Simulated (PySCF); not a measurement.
# Polarisability and C₆ of Po (polonium, neutral)

[Xe] 4f14 5d10 6s2 6p4, high-spin 3P determinant. Calculation: PySCF 2.14, in aug-cc-pVTZ-DK3 (9s8p6d3f, 84 functions); the spin-free X2C one-electron Hamiltonian (Gaussian nucleus). Coupled (time-dependent) response in atomic units; α is the mean over directions.

```csv
method,mean α (bohr³),"α xx, yy, zz",C₆ (like pair),S(−4)
TPSS,48.10,"44.12, 56.07, 44.12",593.5,567.0
```

S(−4) is the Cauchy moment in α(ω) = α(0) + S(−4) ω² + …

Reference α: 44 ± 4 bohr³ (recommended; Schwerdtfeger and Nagle, table of static dipole polarizabilities (2023 update)). Published C₆: 424.0 (Gould and Bucko (2016)).

Spin-orbit coupling is absent.

α(iu) at TPSS:

| u (hartree) | α(iu) (bohr³) |
| --- | --- |
| 0 | 48.10 |
| 0.0500 | 46.74 |
| 0.100 | 43.23 |
| 0.200 | 34.08 |
| 0.300 | 26.08 |
| 0.500 | 15.99 |
| 0.750 | 9.826 |
| 1.00 | 6.718 |
| 1.50 | 3.819 |
| 2.00 | 2.511 |
| 3.00 | 1.339 |
| 5.00 | 0.5607 |

A single London oscillator, α(iu) = α/(1 + u²/ω²), gives C₆ = (3/4) ω α². Matching the computed C₆ needs ω = 4 × 593.5 / (3 × 48.10²) = 0.342 hartree.

The components differ because the open shell of this determinant is not spherical; for a pure term their mean is the scalar polarisability.

Spin-orbit coupling is strong in this species (close to jj coupling), so the high-spin LS determinant is a model state, not a physical level.
